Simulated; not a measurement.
A CCSD(T) single point on CH$_{5}$FNY (`[CH3][Y]([NH2])[F]`).

```yaml
crystal:
  periodic: [false, false, false]
  atoms:
    - {symbol: C, position_ang: [-0.823585, 1.462952, 0.555660]}
    - {symbol: Y, position_ang: [-0.419893, -0.648543, -0.441869]}
    - {symbol: N, position_ang: [1.568189, -1.421573, -0.352603]}
    - {symbol: F, position_ang: [-1.903024, -1.664618, -1.331083]}
    - {symbol: H, position_ang: [-1.243091, 2.196979, -0.146883]}
    - {symbol: H, position_ang: [-1.544315, 1.411733, 1.384331]}
    - {symbol: H, position_ang: [0.085183, 1.920428, 0.970181]}
    - {symbol: H, position_ang: [1.920281, -2.298129, -0.719029]}
    - {symbol: H, position_ang: [2.360255, -0.959230, 0.081305]}
basis:
  gaussian: {orbitals: def2-TZVPP}
correlation: {method: ccsd_t}
output: {orbitals: {seedname: orbitals}}
```

```sh
$ dft run in.yaml --threads 4 --pin off --events-out ev --progress --plain --max-ram 10444MiB
```

Output of the program, abridged:

```
Functional definition: HF
1344 factors; integrals over basis functions are off by at most 1.0e-3 eV
mean field evaluation 1: about -6326.5391 eV, gradient 6.0e1 eV
mean field evaluation 2: about -6326.6026 eV, gradient 6.0e1 eV
mean field evaluation 4: about -6333.5829 eV, gradient 3.5e0 eV
mean field evaluation 8: about -6333.6675 eV, gradient 4.1e-1 eV
mean field evaluation 16: about -6333.6692 eV, gradient 1.2e-6 eV
mean field -6333.66924817 eV, -232.7580517550 hartree, gradient 1.2e-6 eV, S^2 0.000000; 0 other end points of the search recorded, 0 dependent functions left out
3 core orbitals not correlated: weight in the atoms' cores, before any rotation towards them, 1.000 or more for the frozen orbitals, at most 0.000 for the correlated occupied ones
reference -6333.66924817 eV, -232.7580517550 hartree; 16, 16 occupied and 200, 200 virtual orbitals, 1344 factors
second order -24.93693983 eV of doubles, -0.00000000 eV of singles
cycle   1  -24.94429130 eV  change   -7.4e-3 eV  update   1.1e-1
cycle   2  -25.43000067 eV  change   -4.9e-1 eV  update   3.9e-2
cycle   3  -25.58352050 eV  change   -1.5e-1 eV  update   2.0e-2
cycle   4  -25.57895717 eV  change    4.6e-3 eV  update   6.2e-3
cycle   5  -25.57203509 eV  change    6.9e-3 eV  update   2.8e-3
cycle   6  -25.57298877 eV  change   -9.5e-4 eV  update   1.3e-3
cycle   7  -25.57290314 eV  change    8.6e-5 eV  update   5.5e-4
cycle   8  -25.57268027 eV  change    2.2e-4 eV  update   2.5e-4
cycle   9  -25.57276030 eV  change   -8.0e-5 eV  update   1.1e-4
cycle  10  -25.57282664 eV  change   -6.6e-5 eV  update   4.5e-5
cycle  11  -25.57276746 eV  change    5.9e-5 eV  update   1.8e-5
cycle  12  -25.57278022 eV  change   -1.3e-5 eV  update   8.7e-6
perturbative correction -0.88872604 eV, -0.0326600796 hartree
Total energy: -6360.13075443 eV, -233.7304941739 hartree
```

It took 110 s on 4 threads of an Arm Neoverse V1 on a shared host, with 3.9 GiB of host memory at the peak.

The correlation energy is -26.462 eV, 3.4 % of it from (T); the T1 diagnostic reads 0.0132.
